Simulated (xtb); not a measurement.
C$_{2}$H$_{3}$, charge +1, singlet, at a GFN2-xTB geometry (a state made from the parent by changing its charge). Base run: GFN0-xTB in xtb.

xtb was given this input:
```
$ xtb mol.xyz --gfn 0 --chrg 1 --json

# file mol.xyz
5

C      0.67175105    -0.09177650     0.01549365
C     -0.55011152     0.07515777    -0.01268809
H      1.73358218    -0.23684682     0.03998434
H     -1.11487650     1.01897035    -0.05483287
H     -1.34854289    -0.68241113    -0.00198485
```

Each row names what was changed in the base input (with any setting that the change needs).

```csv
change,ΔE vs base (kJ/mol),HOMO-LUMO gap (eV)
base,0.00,3.05
etemp = 1000,0.00,3.05
etemp = 10000,-57.9,3.05
```
